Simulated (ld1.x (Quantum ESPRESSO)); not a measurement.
# Building the TM potential for americium (PBE, scalar-relativistic).

Input for ld1.x (Quantum ESPRESSO) 7.5:

```
&input
   title='Am', zed=95., rel=1, dft='PBE', iswitch=3,
   config='[Rn] 5f7 6d0 7s2 7p0',
   nld=4, rlderiv=3.60, eminld=-4.0, emaxld=5.0, deld=0.02
 /
 &inputp
   pseudotype=2, tm=.true., lloc=0,
   nlcc=.false.,
   file_pseudopw='Am.UPF', file_wfcaegen='ae.wfc', file_wfcncgen='nc.wfc', file_beta='beta', file_chi='chi'
 /
4
6P  2  1   6.00   0.00  2.65  2.65  0.0
6D  3  2   0.00   0.00  2.75  2.75  0.0
5F  4  3   7.00   0.00  0.90  0.90  0.0
7S  1  0   2.00   0.00  3.30  3.30  0.0
 &test
   configts(1)='5f7 6p6 6d0 7s2 7p0'
 /
```

Command:

```bash
ld1.x < Am.in > Am.out
```

Output (shortened: banner, matrices, multipoles, cross overlaps and the repeated all-electron block are left out):

```
Program LD1 v.7.5
     --------------------------- All-electron run ----------------------------

     Am
     scalar relativistic calculation

     atomic number is 95.00
     dft =PBE   lsd =0 sic =0 latt =0  beta=0.20 tr2=1.0E-14
     Exchange-correlation= PBE
                           (   1   4   3   4   0   0   0)
     mesh =1293 r(mesh) =  99.09937 a.u. xmin = -7.00 dx = 0.01250
     1 Ry =  13.60569312 eV, c = 137.03599908

     n l     nl                  e(Ry)          e(Ha)          e(eV)
     1 0     1S 1( 2.00)     -9235.9386     -4617.9693   -125661.3464
     2 0     2S 1( 2.00)     -1748.2430      -874.1215    -23786.0579
     2 1     2P 1( 6.00)     -1433.8176      -716.9088    -19508.0823
     3 0     3S 1( 2.00)      -445.8835      -222.9418     -6066.5541
     3 1     3P 1( 6.00)      -359.3517      -179.6758     -4889.2283
     4 0     4S 1( 2.00)      -115.6838       -57.8419     -1573.9585
     4 1     4P 1( 6.00)       -87.4805       -43.7403     -1190.2330
     3 2     3D 1(10.00)      -288.3902      -144.1951     -3923.7482
     5 0     5S 1( 2.00)       -25.9577       -12.9789      -353.1731
     5 1     5P 1( 6.00)       -17.1078        -8.5539      -232.7635
     4 2     4D 1(10.00)       -60.5103       -30.2551      -823.2840
     6 0     6S 1( 2.00)        -3.7355        -1.8678       -50.8242
     5 2     5D 1(10.00)        -8.1702        -4.0851      -111.1612
     4 3     4F 1(14.00)       -32.3897       -16.1949      -440.6844
     6 1     6P 1( 6.00)        -1.6801        -0.8400       -22.8589
     5 3     5F 1( 7.00)        -0.1859        -0.0929        -2.5292
     6 2     6D 1( 0.00)        -0.0864        -0.0432        -1.1752
     7 0     7S 1( 2.00)        -0.2849        -0.1425        -3.8767
     7 1     7P 1( 0.00)        -0.0688        -0.0344        -0.9367

     final scf error:  4.9E-15 reached in  30 iterations

     Etot =  -60780.850970 Ry,  -30390.425485 Ha, -826965.606050 eV

     Ekin =   72643.887273 Ry,   36321.943636 Ha,  988370.437497 eV
     Encl = -154940.636429 Ry,  -77470.318215 Ha,-2108074.751537 eV
     Eh   =   22516.897296 Ry,   11258.448648 Ha,  306357.994692 eV
     Exc  =   -1000.999110 Ry,    -500.499555 Ha,  -13619.286702 eV

     normalization and overlap integrals

     s(1S/1S) =  1.000000  <r> =   0.0130  <r2> =    0.0002  r(max) =   0.0076
     s(2S/2S) =  1.000000  <r> =   0.0545  <r2> =    0.0035  r(max) =   0.0460
     s(2P/2P) =  1.000000  <r> =   0.0513  <r2> =    0.0032  r(max) =   0.0396
     s(3S/3S) =  1.000000  <r> =   0.1408  <r2> =    0.0227  r(max) =   0.1298
     s(3P/3P) =  1.000000  <r> =   0.1459  <r2> =    0.0247  r(max) =   0.1331
     s(4S/4S) =  1.000000  <r> =   0.3038  <r2> =    0.1041  r(max) =   0.2890
     s(4P/4P) =  1.000000  <r> =   0.3288  <r2> =    0.1227  r(max) =   0.3115
     s(3D/3D) =  1.000000  <r> =   0.1329  <r2> =    0.0206  r(max) =   0.1090
     s(5S/5S) =  1.000000  <r> =   0.6257  <r2> =    0.4375  r(max) =   0.5967
     s(5P/5P) =  1.000000  <r> =   0.7066  <r2> =    0.5602  r(max) =   0.6677
     s(4D/4D) =  1.000000  <r> =   0.3405  <r2> =    0.1333  r(max) =   0.3154
     s(6S/6S) =  1.000000  <r> =   1.3851  <r2> =    2.1454  r(max) =   1.2632
     s(5D/5D) =  1.000000  <r> =   0.8242  <r2> =    0.7715  r(max) =   0.7472
     s(4F/4F) =  1.000000  <r> =   0.3338  <r2> =    0.1300  r(max) =   0.2715
     s(6P/6P) =  1.000000  <r> =   1.7453  <r2> =    3.4414  r(max) =   1.5237
     s(5F/5F) =  1.000000  <r> =   1.3660  <r2> =    2.4192  r(max) =   0.9595
     s(6D/6D) =  1.000000  <r> =   3.7456  <r2> =   17.6540  r(max) =   2.4501
     s(7S/7S) =  1.000000  <r> =   4.0790  <r2> =   18.9238  r(max) =   3.4336
     s(7P/7P) =  1.000000  <r> =   6.4154  <r2> =   47.5986  r(max) =   5.1224

     ------------------------ End of All-electron run ------------------------

     --------------------- Generating NC pseudopotential ---------------------

      Generating local pot.: lloc=0, matching radius rcloc =   3.3000

      Wfc   6P  rcut= 2.641  Using Troullier-Martins method

      Wfc   6D  rcut= 2.776  Using Troullier-Martins method

      Wfc   5F  rcut= 0.901  Using Troullier-Martins method

     ------------------- End of pseudopotential generation -------------------

     Computing logarithmic derivative in   3.58727
     Message from routine run_pseudo:
     Warning: convergence not achieved
     Computing logarithmic derivative in   3.58727
     Computing the partial wave expansion
       no projector for channel:   0
     R is outside the sphere for l=    1 j= 0.00
     R is outside the sphere for l=    2 j= 0.00
     R is outside the sphere for l=    3 j= 0.00

     ---------------------- Testing the pseudopotential ----------------------

     Am
     scalar relativistic calculation

     atomic number is 95.00   valence charge is 15.00
     dft =PBE   lsd =0 sic =0 latt =0  beta=0.20 tr2=1.0E-14
     mesh =1293 r(mesh) =  99.09937 xmin = -7.00 dx = 0.01250

     n l     nl             e AE (Ry)        e PS (Ry)    De AE-PS (Ry)
     4 3     5F   1( 7.00)       -0.18590       -0.18531       -0.00059
     2 1     6P   1( 6.00)       -1.68010       -1.68010        0.00000
     3 2     6D   1( 0.00)       -0.08637       -0.08637       -0.00000
     1 0     7S   1( 2.00)       -0.28493       -0.28493        0.00000
     3 1     7P   1( 0.00)       -0.06885       -0.05741       -0.01144  !

     eps = 1.2E-10  iter =201

     Etot =  -60780.850970 Ry,  -30390.425485 Ha, -826965.606050 eV
     Etotps =  -122.487638 Ry,     -61.243819 Ha,   -1666.529220 eV

     Ekin =     106.905603 Ry,      53.452801 Ha,    1454.524822 eV
     Encl =    -198.435655 Ry,     -99.217827 Ha,   -2699.854622 eV
     Ehrt =     115.030926 Ry,      57.515463 Ha,    1565.075474 eV
     Ecxc =     -14.918456 Ry,      -7.459228 Ha,    -202.975933 eV
     Epseu=    -131.070056 Ry,     -65.535028 Ha,   -1783.298961 eV

     ---------------------- End of pseudopotential test ----------------------
```

Generation and configuration tests took about 8.5 s on one core of a shared server CPU.

Transferability test of the new file with ld1.x, input:

```
&input
   title='Am', zed=95., rel=1, dft='PBE', iswitch=2,
   config='[Rn] 5f7 6d0 7s2 7p0'
 /
 &test
   file_pseudo='Am.UPF', nconf=8,
   configts(1)='5f7 6p6 6d0 7s2 7p0',
   configts(2)='5f7 6p6 6d0 7s1 7p0',
   configts(3)='5f7 6p6 6d0 7s0 7p0',
   configts(4)='5f6 6p6 6d0 7s0 7p0',
   configts(5)='5f7 6p6 6d0 7s0 7p2',
   configts(6)='5f7 6p6 6d0.5 7s1.5 7p0',
   configts(7)='5f7 6p6 6d0 7s1.5 7p0',
   configts(8)='5f6 6p6 6d1 7s2 7p0'
 /
```

```bash
ld1.x < Am.test.in > Am.test.out
```

Pseudopotential blocks of its output, shortened (energy terms left out; the distinct warnings before each block abridged to one line each):

```
     Warning: convergence not achieved
     ---------------------- Testing the pseudopotential ----------------------

     n l     nl             e AE (Ry)        e PS (Ry)    De AE-PS (Ry)
     4 3     5F   1( 7.00)       -0.18590       -0.18531       -0.00059
     2 1     6P   1( 6.00)       -1.68010       -1.68010        0.00000
     3 2     6D   1( 0.00)       -0.08637       -0.08637       -0.00000
     1 0     7S   1( 2.00)       -0.28493       -0.28493        0.00000
     3 1     7P   1( 0.00)       -0.06885       -0.05741       -0.01144  !

     eps = 3.2E-12  iter =201

     Etot =  -60780.850973 Ry,  -30390.425486 Ha, -826965.606092 eV
     Etotps =  -122.487638 Ry,     -61.243819 Ha,   -1666.529220 eV

     ---------------------- End of pseudopotential test ----------------------

          Warning: convergence not achieved
     ---------------------- Testing the pseudopotential ----------------------

     n l     nl             e AE (Ry)        e PS (Ry)    De AE-PS (Ry)
     4 3     5F   1( 7.00)       -0.64718       -0.64102       -0.00616  !
     2 1     6P   1( 6.00)       -2.14589       -2.14286       -0.00303
     3 2     6D   1( 0.00)       -0.49450       -0.49390       -0.00059
     1 0     7S   1( 1.00)       -0.66396       -0.66425        0.00029
     3 1     7P   1( 0.00)       -0.37358       -0.34797       -0.02561  !

     eps = 8.2E-10  iter =201

     Etot =  -60780.381205 Ry,  -30390.190603 Ha, -826959.214575 eV
     Etotps =  -122.017343 Ry,     -61.008672 Ha,   -1660.130525 eV
     dEtot_ae =       0.469768 Ry
     dEtot_ps =       0.470295 Ry,   Delta E=      -0.000528 Ry

     ---------------------- End of pseudopotential test ----------------------

          Warning: n=4, l=3 expected 0 nodes, found 1
     ---------------------- Testing the pseudopotential ----------------------

     n l     nl             e AE (Ry)        e PS (Ry)    De AE-PS (Ry)
     4 3     5F   1( 7.00)       -1.17995       -1.16750       -0.01246  !
     2 1     6P   1( 6.00)       -2.68087       -2.67519       -0.00568  !
     3 2     6D   1( 0.00)       -0.96748       -0.96640       -0.00108
     1 0     7S   1( 0.00)       -1.08760       -1.08933        0.00173
     3 1     7P   1( 0.00)       -0.71826       -0.67248       -0.04578  !

     eps = 3.0E-15  iter = 10

     Etot =  -60779.508336 Ry,  -30389.754168 Ha, -826947.338584 eV
     Etotps =  -121.143089 Ry,     -60.571544 Ha,   -1648.235692 eV
     dEtot_ae =       1.342637 Ry
     dEtot_ps =       1.344549 Ry,   Delta E=      -0.001912 Ry

     ---------------------- End of pseudopotential test ----------------------

          Warning: n=2, l=1 expected 0 nodes, found 1
     ---------------------- Testing the pseudopotential ----------------------

     n l     nl             e AE (Ry)        e PS (Ry)    De AE-PS (Ry)
     4 3     5F   1( 6.00)       -2.17195       -2.21707        0.04512  !
     2 1     6P   1( 6.00)       -3.58015       -3.61020        0.03005  !
     3 2     6D   1( 0.00)       -1.68702       -1.68934        0.00233
     1 0     7S   1( 0.00)       -1.68570       -1.68436       -0.00134
     3 1     7P   1( 0.00)       -1.21042       -1.12142       -0.08900  !

     eps = 1.6E-16  iter =  9

     Etot =  -60777.840508 Ry,  -30388.920254 Ha, -826924.646634 eV
     Etotps =  -119.462966 Ry,     -59.731483 Ha,   -1625.376461 eV
     dEtot_ae =       3.010465 Ry
     dEtot_ps =       3.024672 Ry,   Delta E=      -0.014207 Ry

     ---------------------- End of pseudopotential test ----------------------

          ---------------------- Testing the pseudopotential ----------------------

     n l     nl             e AE (Ry)        e PS (Ry)    De AE-PS (Ry)
     4 3     5F   1( 7.00)       -0.40718       -0.43621        0.02904  !
     2 1     6P   1( 6.00)       -1.90682       -1.94214        0.03532  !
     3 2     6D   1( 0.00)       -0.24662       -0.27541        0.02878  !
     1 0     7S   1( 0.00)       -0.41573       -0.43924        0.02351  !
     3 1     7P   1( 2.00)       -0.16490       -0.16187       -0.00304

     eps = 7.9E-15  iter = 19

     Etot =  -60780.383205 Ry,  -30390.191602 Ha, -826959.241781 eV
     Etotps =  -121.982275 Ry,     -60.991137 Ha,   -1659.653395 eV
     dEtot_ae =       0.467768 Ry
     dEtot_ps =       0.505364 Ry,   Delta E=      -0.037596 Ry

     ---------------------- End of pseudopotential test ----------------------

          Warning: convergence not achieved
     ---------------------- Testing the pseudopotential ----------------------

     n l     nl             e AE (Ry)        e PS (Ry)    De AE-PS (Ry)
     4 3     5F   1( 7.00)       -0.16905       -0.16564       -0.00341
     2 1     6P   1( 6.00)       -1.66311       -1.66165       -0.00146
     3 2     6D   1( 0.50)       -0.07910       -0.07907       -0.00003
     1 0     7S   1( 1.50)       -0.27927       -0.27957        0.00029
     3 1     7P   1( 0.00)       -0.06915       -0.05875       -0.01041  !

     eps = 2.8E-11  iter =201

     Etot =  -60780.751336 Ry,  -30390.375668 Ha, -826964.250466 eV
     Etotps =  -122.387842 Ry,     -61.193921 Ha,   -1665.171414 eV
     dEtot_ae =       0.099637 Ry
     dEtot_ps =       0.099797 Ry,   Delta E=      -0.000160 Ry

     ---------------------- End of pseudopotential test ----------------------

          Warning: convergence not achieved
     ---------------------- Testing the pseudopotential ----------------------

     n l     nl             e AE (Ry)        e PS (Ry)    De AE-PS (Ry)
     4 3     5F   1( 7.00)       -0.40637       -0.40322       -0.00315
     2 1     6P   1( 6.00)       -1.90296       -1.90151       -0.00145
     3 2     6D   1( 0.00)       -0.28084       -0.28058       -0.00026
     1 0     7S   1( 1.50)       -0.46808       -0.46817        0.00009
     3 1     7P   1( 0.00)       -0.21377       -0.19556       -0.01821  !

     eps = 4.0E-10  iter =201

     Etot =  -60780.663474 Ry,  -30390.331737 Ha, -826963.055042 eV
     Etotps =  -122.299943 Ry,     -61.149972 Ha,   -1663.975497 eV
     dEtot_ae =       0.187499 Ry
     dEtot_ps =       0.187695 Ry,   Delta E=      -0.000196 Ry

     ---------------------- End of pseudopotential test ----------------------

          Warning: convergence not achieved
     ---------------------- Testing the pseudopotential ----------------------

     n l     nl             e AE (Ry)        e PS (Ry)    De AE-PS (Ry)
     4 3     5F   1( 6.00)       -0.44053       -0.49031        0.04978  !
     2 1     6P   1( 6.00)       -1.86204       -1.89238        0.03034  !
     3 2     6D   1( 1.00)       -0.15432       -0.15787        0.00355
     1 0     7S   1( 2.00)       -0.32703       -0.32296       -0.00407
     3 1     7P   1( 0.00)       -0.08224       -0.06706       -0.01517  !

     eps = 3.2E-14  iter =201

     Etot =  -60780.656295 Ry,  -30390.328147 Ha, -826962.957360 eV
     Etotps =  -122.274167 Ry,     -61.137083 Ha,   -1663.624792 eV
     dEtot_ae =       0.194678 Ry
     dEtot_ps =       0.213471 Ry,   Delta E=      -0.018793 Ry

     ---------------------- End of pseudopotential test ----------------------
```
